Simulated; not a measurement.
Relaxation of RhCl tetraphenylporphyrin (C44H28ClN4Rh) with UKS PBE-D4/def2-SVP.

```sh
$ dft run in.yaml --threads 4 --pin off --events-out ev --progress --plain --max-ram 66560MiB --backend cuda --devices 0, --max-vram 37GiB
```

```yaml
crystal:
  periodic: [false, false, false]
  atoms:
    - {symbol: C, position_ang: [6.734325, -3.889113, -0.015648]}
    - {symbol: C, position_ang: [6.128604, -3.539109, -1.232684]}
    - {symbol: C, position_ang: [4.913800, -2.837222, -1.238355]}
    - {symbol: C, position_ang: [4.291511, -2.477663, -0.025984]}
    - {symbol: C, position_ang: [4.905284, -2.832255, 1.191895]}
    - {symbol: C, position_ang: [6.120360, -3.534196, 1.195929]}
    - {symbol: C, position_ang: [2.996042, -1.729899, -0.035380]}
    - {symbol: C, position_ang: [3.050026, -0.327484, -0.044703]}
    - {symbol: C, position_ang: [4.278284, 0.437259, -0.041370]}
    - {symbol: C, position_ang: [3.923656, 1.760420, -0.041225]}
    - {symbol: C, position_ang: [2.477651, 1.808624, -0.044414]}
    - {symbol: N, position_ang: [1.963226, 0.526054, -0.066274]}
    - {symbol: C, position_ang: [1.729786, 2.996279, -0.035221]}
    - {symbol: C, position_ang: [2.477884, 4.291747, -0.024714]}
    - {symbol: C, position_ang: [2.837951, 4.914884, -1.236450]}
    - {symbol: C, position_ang: [3.541781, 6.128588, -1.229645]}
    - {symbol: C, position_ang: [3.892566, 6.732610, -0.012014]}
    - {symbol: C, position_ang: [3.536990, 6.117819, 1.198974]}
    - {symbol: C, position_ang: [2.833029, 4.903934, 1.193856]}
    - {symbol: C, position_ang: [0.327392, 3.050433, -0.044522]}
    - {symbol: C, position_ang: [-0.437197, 4.278712, -0.041672]}
    - {symbol: C, position_ang: [-1.760416, 3.924047, -0.040954]}
    - {symbol: C, position_ang: [-1.808483, 2.478022, -0.043546]}
    - {symbol: N, position_ang: [-0.525971, 1.963564, -0.065512]}
    - {symbol: C, position_ang: [-2.996084, 1.730252, -0.033985]}
    - {symbol: C, position_ang: [-4.291482, 2.478320, -0.026235]}
    - {symbol: C, position_ang: [-4.906581, 2.833021, 1.190900]}
    - {symbol: C, position_ang: [-6.122195, 3.533958, 1.193549]}
    - {symbol: C, position_ang: [-6.735457, 3.887847, -0.018723]}
    - {symbol: C, position_ang: [-6.128409, 3.537773, -1.235078]}
    - {symbol: C, position_ang: [-4.913043, 2.836806, -1.239212]}
    - {symbol: C, position_ang: [-3.049965, 0.327874, -0.042446]}
    - {symbol: C, position_ang: [-4.278197, -0.436776, -0.039374]}
    - {symbol: C, position_ang: [-3.923728, -1.759957, -0.040355]}
    - {symbol: C, position_ang: [-2.477795, -1.808269, -0.044014]}
    - {symbol: N, position_ang: [-1.963187, -0.525742, -0.064885]}
    - {symbol: C, position_ang: [-1.730032, -2.995912, -0.035329]}
    - {symbol: C, position_ang: [-2.478671, -4.290949, -0.027300]}
    - {symbol: C, position_ang: [-2.828942, -4.907740, 1.190234]}
    - {symbol: C, position_ang: [-3.531545, -6.122415, 1.193760]}
    - {symbol: C, position_ang: [-3.891715, -6.732855, -0.018043]}
    - {symbol: C, position_ang: [-3.546491, -6.123837, -1.234826]}
    - {symbol: C, position_ang: [-2.843830, -4.909469, -1.239892]}
    - {symbol: C, position_ang: [-0.327733, -3.049870, -0.043895]}
    - {symbol: C, position_ang: [0.436891, -4.278166, -0.041488]}
    - {symbol: C, position_ang: [1.760131, -3.923684, -0.041895]}
    - {symbol: C, position_ang: [1.808435, -2.477694, -0.044451]}
    - {symbol: N, position_ang: [0.525895, -1.963072, -0.065361]}
    - {symbol: H, position_ang: [7.687398, -4.439756, -0.011816]}
    - {symbol: H, position_ang: [6.605405, -3.814329, -2.186000]}
    - {symbol: H, position_ang: [4.435059, -2.560637, -2.190087]}
    - {symbol: H, position_ang: [4.419405, -2.551751, 2.138739]}
    - {symbol: H, position_ang: [6.590965, -3.805761, 2.153283]}
    - {symbol: H, position_ang: [5.282181, 0.000459, -0.041721]}
    - {symbol: H, position_ang: [4.574700, 2.640631, -0.041499]}
    - {symbol: H, position_ang: [2.560593, 4.437685, -2.188742]}
    - {symbol: H, position_ang: [3.818082, 6.605309, -2.182660]}
    - {symbol: H, position_ang: [4.444272, 7.685062, -0.007117]}
    - {symbol: H, position_ang: [3.809932, 6.587113, 2.156609]}
    - {symbol: H, position_ang: [2.551481, 4.417392, 2.140044]}
    - {symbol: H, position_ang: [-0.000580, 5.282726, -0.042527]}
    - {symbol: H, position_ang: [-2.640753, 4.574934, -0.041097]}
    - {symbol: H, position_ang: [-4.421135, 2.553103, 2.138145]}
    - {symbol: H, position_ang: [-6.593824, 3.805707, 2.150336]}
    - {symbol: H, position_ang: [-7.688882, 4.437874, -0.015687]}
    - {symbol: H, position_ang: [-6.604081, 3.812271, -2.189172]}
    - {symbol: H, position_ang: [-4.433445, 2.560127, -2.190445]}
    - {symbol: H, position_ang: [-5.281932, 0.000299, -0.038861]}
    - {symbol: H, position_ang: [-4.574794, -2.640119, -0.040559]}
    - {symbol: H, position_ang: [-2.544573, -4.424377, 2.137241]}
    - {symbol: H, position_ang: [-3.799709, -6.595437, 2.150855]}
    - {symbol: H, position_ang: [-4.442879, -7.685618, -0.014446]}
    - {symbol: H, position_ang: [-3.826134, -6.597503, -2.188432]}
    - {symbol: H, position_ang: [-2.571010, -4.428116, -2.191348]}
    - {symbol: H, position_ang: [-0.000224, -5.281928, -0.042153]}
    - {symbol: H, position_ang: [2.640282, -4.574850, -0.042990]}
    - {symbol: Rh, position_ang: [-0.000034, 0.000188, 0.037666]}
    - {symbol: Cl, position_ang: [0.000479, 0.001307, 2.318919]}
basis:
  gaussian: {orbitals: def2-SVP, fitting: {mean_field: def2-universal-jkfit}}
magnetization: {spin_polarized: true, initial_magnetization: 2}
hamiltonian: {xc: pbe, dispersion: d4}
scf: {lower_state_search: "off"}
output: {orbitals: {seedname: orbitals}}
relax: {f_tol: 0.03, max_steps: 70}
```

It took 4 min on 4 threads of AMD EPYC 7R13 on a shared host and a share (37 GiB) of an NVIDIA H100 80GB HBM3, peak host memory 1.4 GiB.

Positions (Å) and forces (eV/Å) at steps 1, 2, 3 of 23:

```xyz
78
step=1 energy=-67472.0355 eV
C     6.734   -3.889   -0.016    0.002    0.000    0.003
C     6.129   -3.539   -1.233    0.002    0.000   -0.004
C     4.914   -2.837   -1.238    0.011   -0.006    0.006
C     4.292   -2.478   -0.026   -0.003   -0.002    0.002
C     4.905   -2.832    1.192    0.008   -0.005   -0.007
C     6.120   -3.534    1.196    0.001    0.000    0.004
C     2.996   -1.730   -0.035    0.056   -0.031   -0.012
C     3.050   -0.327   -0.045   -0.070    0.042   -0.084
C     4.278    0.437   -0.041   -0.042   -0.113    0.000
C     3.924    1.760   -0.041   -0.105    0.145    0.017
C     2.478    1.809   -0.044    0.067    0.026   -0.099
N     1.963    0.526   -0.066    0.275   -0.045   -0.031
C     1.730    2.996   -0.035    0.038    0.074   -0.020
C     2.478    4.292   -0.025    0.002   -0.002    0.005
C     2.838    4.915   -1.236    0.008    0.009    0.005
C     3.542    6.129   -1.230   -0.002    0.000   -0.003
C     3.893    6.733   -0.012    0.001    0.001    0.002
C     3.537    6.118    1.199   -0.001    0.003    0.004
C     2.833    4.904    1.194    0.005    0.004   -0.009
C     0.327    3.050   -0.045   -0.009    0.061   -0.097
C    -0.437    4.279   -0.042    0.164   -0.017    0.018
C    -1.760    3.924   -0.041   -0.069   -0.080   -0.001
C    -1.808    2.478   -0.044    0.075   -0.045   -0.086
N    -0.526    1.964   -0.066   -0.182    0.221   -0.025
C    -2.996    1.730   -0.034   -0.055    0.036   -0.013
C    -4.291    2.478   -0.026    0.002   -0.005    0.006
C    -4.907    2.833    1.191   -0.007    0.004   -0.006
C    -6.122    3.534    1.194   -0.002    0.002    0.004
C    -6.735    3.888   -0.019   -0.002    0.000    0.004
C    -6.128    3.538   -1.235    0.001    0.001   -0.003
C    -4.913    2.837   -1.239   -0.012    0.007    0.003
C    -3.050    0.328   -0.042    0.070   -0.044   -0.090
C    -4.278   -0.437   -0.039    0.041    0.114    0.001
C    -3.924   -1.760   -0.040    0.105   -0.145    0.018
C    -2.478   -1.808   -0.044   -0.065   -0.022   -0.098
N    -1.963   -0.526   -0.065   -0.279    0.047   -0.031
C    -1.730   -2.996   -0.035   -0.043   -0.068   -0.024
C    -2.479   -4.291   -0.027   -0.001   -0.001    0.007
C    -2.829   -4.908    1.190   -0.003   -0.009   -0.003
C    -3.532   -6.122    1.194   -0.001    0.000    0.003
C    -3.892   -6.733   -0.018    0.000   -0.001    0.002
C    -3.546   -6.124   -1.235    0.000   -0.001   -0.003
C    -2.844   -4.909   -1.240   -0.004   -0.009    0.006
C    -0.328   -3.050   -0.044    0.020   -0.064   -0.099
C     0.437   -4.278   -0.041   -0.168    0.019    0.016
C     1.760   -3.924   -0.042    0.070    0.078    0.001
C     1.808   -2.478   -0.044   -0.077    0.047   -0.083
N     0.526   -1.963   -0.065    0.178   -0.223   -0.024
H     7.687   -4.440   -0.012    0.000    0.000    0.003
H     6.605   -3.814   -2.186    0.000   -0.001    0.000
H     4.435   -2.561   -2.190   -0.002    0.001    0.002
H     4.419   -2.552    2.139   -0.001    0.001    0.000
H     6.591   -3.806    2.153    0.000   -0.001    0.001
H     5.282    0.000   -0.042    0.008   -0.003    0.014
H     4.575    2.641   -0.041    0.001    0.005    0.011
H     2.561    4.438   -2.189    0.000   -0.003    0.003
H     3.818    6.605   -2.183    0.000    0.002    0.001
H     4.444    7.685   -0.007    0.001   -0.001    0.002
H     3.810    6.587    2.157   -0.002   -0.001    0.001
H     2.551    4.417    2.140    0.001   -0.001    0.001
H    -0.001    5.283   -0.043    0.004    0.002    0.011
H    -2.641    4.575   -0.041   -0.006    0.005    0.013
H    -4.421    2.553    2.138    0.000    0.000    0.001
H    -6.594    3.806    2.150    0.000    0.001    0.002
H    -7.689    4.438   -0.016    0.000    0.000    0.002
H    -6.604    3.812   -2.189   -0.001    0.001    0.002
H    -4.433    2.560   -2.190    0.004   -0.002    0.001
H    -5.282    0.000   -0.039   -0.010    0.003    0.014
H    -4.575   -2.640   -0.041   -0.001   -0.005    0.010
H    -2.545   -4.424    2.137    0.001    0.000    0.000
H    -3.800   -6.595    2.151   -0.001    0.000    0.002
H    -4.443   -7.686   -0.014    0.000    0.000    0.002
H    -3.826   -6.598   -2.188    0.000    0.000    0.001
H    -2.571   -4.428   -2.191    0.002    0.002    0.001
H     0.000   -5.282   -0.042   -0.003   -0.004    0.010
H     2.640   -4.575   -0.043    0.006   -0.004    0.014
Rh    0.000    0.000    0.038    0.002    0.000   -1.136
Cl    0.000    0.001    2.319    0.001    0.000    1.830
78
step=2 energy=-67472.1767 eV
C     6.737   -3.890   -0.015    0.000   -0.001   -0.001
C     6.133   -3.542   -1.234    0.005   -0.003   -0.002
C     4.918   -2.840   -1.243    0.011   -0.006   -0.001
C     4.293   -2.479   -0.032    0.000    0.001   -0.020
C     4.905   -2.832    1.187   -0.005    0.003    0.002
C     6.120   -3.534    1.195   -0.003    0.002   -0.001
C     2.998   -1.731   -0.047    0.026   -0.022    0.007
C     3.052   -0.328   -0.058   -0.021    0.033    0.065
C     4.278    0.438   -0.047   -0.019   -0.070   -0.029
C     3.924    1.764   -0.046   -0.066    0.062   -0.041
C     2.479    1.811   -0.060    0.048    0.022    0.086
N     1.967    0.527   -0.060    0.009   -0.056    0.010
C     1.732    2.999   -0.050    0.008    0.027   -0.007
C     2.480    4.295   -0.033    0.002   -0.001   -0.022
C     2.842    4.921   -1.242    0.006    0.013   -0.002
C     3.545    6.134   -1.232    0.004    0.005   -0.002
C     3.894    6.736   -0.012   -0.001    0.001   -0.001
C     3.537    6.118    1.197    0.001   -0.003   -0.001
C     2.834    4.904    1.188   -0.006   -0.006    0.000
C     0.329    3.053   -0.060   -0.008    0.023    0.095
C    -0.435    4.281   -0.046    0.048   -0.010   -0.043
C    -1.760    3.925   -0.047   -0.026   -0.015   -0.031
C    -1.810    2.480   -0.057    0.058   -0.025    0.073
N    -0.528    1.967   -0.058   -0.061    0.007    0.036
C    -2.998    1.732   -0.046   -0.025    0.023    0.007
C    -4.294    2.479   -0.032    0.001   -0.001   -0.019
C    -4.907    2.833    1.186    0.006   -0.003    0.001
C    -6.122    3.534    1.192    0.002   -0.002   -0.001
C    -6.738    3.889   -0.018    0.000    0.001    0.000
C    -6.133    3.541   -1.236   -0.004    0.002   -0.002
C    -4.918    2.840   -1.243   -0.012    0.007   -0.003
C    -3.052    0.328   -0.057    0.021   -0.034    0.066
C    -4.279   -0.438   -0.045    0.019    0.071   -0.031
C    -3.924   -1.763   -0.045    0.066   -0.062   -0.040
C    -2.480   -1.811   -0.060   -0.047   -0.022    0.087
N    -1.967   -0.526   -0.059   -0.011    0.056    0.008
C    -1.732   -2.999   -0.051   -0.009   -0.025   -0.007
C    -2.480   -4.294   -0.035    0.000   -0.002   -0.021
C    -2.829   -4.908    1.185    0.003    0.007    0.002
C    -3.531   -6.123    1.192    0.002    0.003   -0.002
C    -3.893   -6.736   -0.018   -0.001    0.000   -0.001
C    -3.550   -6.130   -1.237   -0.004   -0.007   -0.002
C    -2.847   -4.915   -1.245   -0.007   -0.011   -0.002
C    -0.329   -3.053   -0.060    0.013   -0.023    0.093
C     0.434   -4.280   -0.046   -0.050    0.011   -0.042
C     1.759   -3.925   -0.047    0.027    0.014   -0.032
C     1.809   -2.479   -0.057   -0.059    0.027    0.074
N     0.527   -1.967   -0.058    0.060   -0.009    0.035
H     7.690   -4.441   -0.009    0.001    0.000    0.002
H     6.611   -3.818   -2.186    0.002   -0.001    0.000
H     4.441   -2.564   -2.195    0.001   -0.001   -0.001
H     4.418   -2.551    2.133   -0.002    0.000   -0.001
H     6.589   -3.805    2.153   -0.002    0.001    0.000
H     5.283    0.002   -0.038    0.004    0.002   -0.003
H     4.575    2.644   -0.038    0.002   -0.002   -0.007
H     2.566    4.445   -2.195    0.001    0.002   -0.001
H     3.822    6.613   -2.183    0.002    0.004    0.000
H     4.446    7.688   -0.004    0.000    0.002    0.002
H     3.808    6.585    2.156   -0.002   -0.003    0.000
H     2.551    4.415    2.133   -0.001   -0.001   -0.002
H     0.002    5.285   -0.039   -0.003    0.001   -0.008
H    -2.640    4.577   -0.038    0.000    0.006   -0.005
H    -4.420    2.552    2.133    0.001    0.000   -0.001
H    -6.592    3.805    2.150    0.002   -0.001    0.000
H    -7.691    4.439   -0.013   -0.001    0.001    0.002
H    -6.610    3.816   -2.189   -0.003    0.002    0.001
H    -4.439    2.564   -2.195   -0.001    0.001   -0.001
H    -5.283   -0.001   -0.036   -0.005   -0.002   -0.004
H    -4.575   -2.643   -0.037   -0.002    0.002   -0.007
H    -2.543   -4.423    2.130    0.001    0.001   -0.002
H    -3.799   -6.593    2.151    0.002    0.002    0.000
H    -4.445   -7.688   -0.012   -0.001   -0.001    0.002
H    -3.830   -6.605   -2.189   -0.002   -0.003    0.000
H    -2.575   -4.436   -2.198   -0.001   -0.002   -0.002
H    -0.003   -5.284   -0.039    0.004   -0.002   -0.009
H     2.639   -4.576   -0.039    0.000   -0.005   -0.005
Rh    0.000    0.000    0.117    0.000    0.001   -0.577
Cl    0.001    0.001    2.518    0.000    0.000    0.290
78
step=3 energy=-67472.1906 eV
C     6.738   -3.891   -0.011    0.000    0.000    0.001
C     6.134   -3.543   -1.230    0.001    0.000    0.001
C     4.919   -2.841   -1.239    0.004    0.000    0.001
C     4.294   -2.480   -0.028   -0.001    0.003   -0.010
C     4.906   -2.833    1.191   -0.001    0.000    0.004
C     6.121   -3.534    1.199    0.000    0.000    0.000
C     2.998   -1.732   -0.040    0.003   -0.029    0.006
C     3.051   -0.328   -0.051    0.042    0.015   -0.033
C     4.278    0.438   -0.056   -0.033   -0.095    0.002
C     3.923    1.764   -0.058   -0.089    0.060    0.009
C     2.479    1.812   -0.053    0.068    0.046   -0.047
N     1.967    0.526   -0.058   -0.080   -0.046    0.036
C     1.732    3.001   -0.045   -0.018    0.015    0.011
C     2.481    4.296   -0.032    0.001   -0.002   -0.015
C     2.843    4.923   -1.241    0.004    0.002    0.001
C     3.546    6.137   -1.230   -0.001    0.001    0.000
C     3.895    6.737   -0.010    0.001    0.000    0.001
C     3.538    6.119    1.199   -0.001    0.001    0.000
C     2.834    4.905    1.189   -0.001   -0.002    0.003
C     0.329    3.055   -0.049   -0.012   -0.026   -0.020
C    -0.434    4.282   -0.056   -0.041    0.016    0.002
C    -1.760    3.926   -0.054    0.022    0.050   -0.005
C    -1.810    2.481   -0.047    0.062   -0.045   -0.007
N    -0.528    1.969   -0.051   -0.028    0.004    0.117
C    -2.999    1.733   -0.039   -0.002    0.030    0.006
C    -4.294    2.480   -0.029    0.001   -0.003   -0.010
C    -4.907    2.833    1.190    0.002    0.000    0.003
C    -6.123    3.534    1.196    0.000    0.000    0.000
C    -6.739    3.890   -0.014    0.000    0.000    0.001
C    -6.134    3.542   -1.232    0.001    0.001    0.000
C    -4.919    2.841   -1.240   -0.005    0.001    0.000
C    -3.052    0.329   -0.050   -0.042   -0.015   -0.035
C    -4.278   -0.437   -0.055    0.033    0.095    0.003
C    -3.923   -1.764   -0.057    0.089   -0.060    0.008
C    -2.480   -1.811   -0.053   -0.067   -0.046   -0.046
N    -1.968   -0.526   -0.057    0.080    0.046    0.035
C    -1.732   -3.000   -0.046    0.018   -0.013    0.011
C    -2.481   -4.296   -0.034   -0.002    0.001   -0.015
C    -2.829   -4.909    1.186    0.002    0.001    0.004
C    -3.532   -6.124    1.194    0.000    0.001    0.000
C    -3.894   -6.737   -0.015    0.000    0.000    0.000
C    -3.551   -6.132   -1.234   -0.001   -0.001    0.000
C    -2.848   -4.918   -1.244   -0.003   -0.002    0.001
C    -0.329   -3.054   -0.049    0.013    0.026   -0.021
C     0.434   -4.282   -0.056    0.039   -0.015    0.002
C     1.759   -3.926   -0.055   -0.022   -0.050   -0.005
C     1.809   -2.480   -0.047   -0.063    0.046   -0.007
N     0.528   -1.968   -0.051    0.028   -0.006    0.117
H     7.691   -4.441   -0.005    0.000    0.000    0.001
H     6.613   -3.819   -2.182    0.001   -0.001    0.000
H     4.442   -2.566   -2.192    0.001   -0.001   -0.001
H     4.418   -2.551    2.137   -0.001    0.000   -0.001
H     6.590   -3.805    2.157   -0.001    0.000    0.000
H     5.282    0.002   -0.056    0.001    0.002    0.000
H     4.574    2.644   -0.061    0.001   -0.003    0.003
H     2.567    4.448   -2.194    0.000    0.001   -0.002
H     3.823    6.617   -2.181    0.001    0.002    0.001
H     4.446    7.690   -0.001    0.000    0.001    0.001
H     3.808    6.586    2.159   -0.001   -0.001    0.000
H     2.552    4.415    2.134    0.000    0.000   -0.001
H     0.003    5.286   -0.062   -0.005   -0.002   -0.001
H    -2.640    4.578   -0.057    0.004    0.003   -0.004
H    -4.420    2.552    2.136    0.000    0.000   -0.001
H    -6.592    3.805    2.155    0.001   -0.001    0.001
H    -7.692    4.440   -0.008    0.000    0.000    0.001
H    -6.612    3.818   -2.185   -0.001    0.001    0.001
H    -4.440    2.565   -2.192   -0.001    0.001   -0.001
H    -5.282   -0.001   -0.054   -0.001   -0.002    0.000
H    -4.575   -2.644   -0.060   -0.001    0.003    0.003
H    -2.543   -4.424    2.131    0.001    0.000   -0.002
H    -3.798   -6.594    2.153    0.001    0.001    0.000
H    -4.445   -7.690   -0.008    0.000   -0.001    0.001
H    -3.832   -6.608   -2.186   -0.001   -0.001    0.000
H    -2.576   -4.439   -2.197   -0.001   -0.002   -0.002
H    -0.003   -5.286   -0.063    0.006    0.002   -0.001
H     2.639   -4.578   -0.058   -0.004   -0.003   -0.004
Rh    0.000    0.000    0.101    0.000    0.001   -0.141
Cl    0.001    0.001    2.536    0.000    0.000    0.038
```

In the def2 sets Rh takes a core potential; there is no spin–orbit coupling. Single mean-field runs in def2-SVP are fitted with def2-universal-jkfit. At PBE-D4/def2-SVP a singlet of charge 0 lies 0.81 eV below the triplet, each at its own geometry.
